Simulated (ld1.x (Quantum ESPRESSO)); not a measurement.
Logarithmic derivatives: thulium, PAW

```
Element                 : Tm
Generator               : ld1.x (Quantum ESPRESSO) 7.5
Type                    : PAW
Functional              : PBE
Relativity              : scalar-relativistic
Frozen core             : [Kr] 4d10
Valence charge          : 23
Reference configuration : 4f13 5s2 5p6 5d0 6s0 6p0 (charge +2)
Partial waves           : 5s (bound): rcut 1.80, rcutus 2.05 bohr; 6s (bound, empty): rcut 1.80, rcutus 2.05 bohr; 5p (bound): rcut 2.40, rcutus 2.85 bohr; 6p (bound, empty): rcut 2.40, rcutus 2.85 bohr; 5d (bound, empty): rcut 2.10, rcutus 2.25 bohr; 5d channel at -0.65 Ry: rcut 2.10, rcutus 2.25 bohr; 4f (bound): rcut 0.80, rcutus 1.05 bohr; 4f channel at 0.55 Ry: rcut 0.80, rcutus 1.05 bohr
Local potential         : all-electron potential smoothed inside 1.35 bohr (lloc = -1)
Core correction         : Bessel-smoothed model core inside 0.80 bohr
Augmentation charge     : GAUSS, radius 0.70 bohr
```

The phase is arctan(r·u′/u) with u = r·R(r), unwrapped; energies in Ry, scanned from -7 to 5 Ry. A pole is an energy at which the radial function vanishes at the test radius. The pseudo phase is shifted by a multiple of π to meet the all-electron one at the reference energy, and phase errors are pseudo minus all-electron; the curves can meet again beyond the range given. Levels narrower than the energy grid can be missing from the lists of poles.

```csv
channel,radius (bohr),reference energy (Ry),"poles, all-electron","poles, pseudo",unbroken range about the reference energy with phases within 0.05 rad,phase error 1 Ry above the reference energy (rad)
s,3.11,-1.11,"-4.98, 0.61","-4.98, 0.65",below -0.1,-0.022
p,3.11,-0.76,"-2.98, 1.85","-2.98, 1.34, 4.30",below 1.2,-0.026
d,3.11,-0.99,"-0.48, 4.07","-0.48, 3.79",below 1.4,-0.000
f,3.11,-1.29,"-1.27, 2.15","-1.27, 2.15",the whole range,+0.000
```

Phases in the f channel:

```tsv
E (Ry)	all-electron	pseudo
-7.00	1.447	1.447
-6.48	1.442	1.442
-5.96	1.436	1.436
-5.44	1.429	1.429
-4.92	1.422	1.422
-4.40	1.413	1.413
-3.88	1.402	1.402
-3.36	1.389	1.389
-2.84	1.371	1.371
-2.32	1.348	1.348
-1.80	1.311	1.311
-1.28	-1.522	-1.522
-0.76	-1.925	-1.925
-0.24	-2.102	-2.102
0.28	-2.706	-2.706
0.80	-4.076	-4.075
1.32	-4.508	-4.508
1.84	-4.657	-4.657
2.36	-4.745	-4.745
2.88	-4.823	-4.823
3.40	-4.928	-4.928
3.92	-5.171	-5.171
4.44	-6.424	-6.420
4.96	-7.468	-7.467
```

Time and hardware: the calculation behind this took 1.8 s of wall time on one thread (processor not recorded).
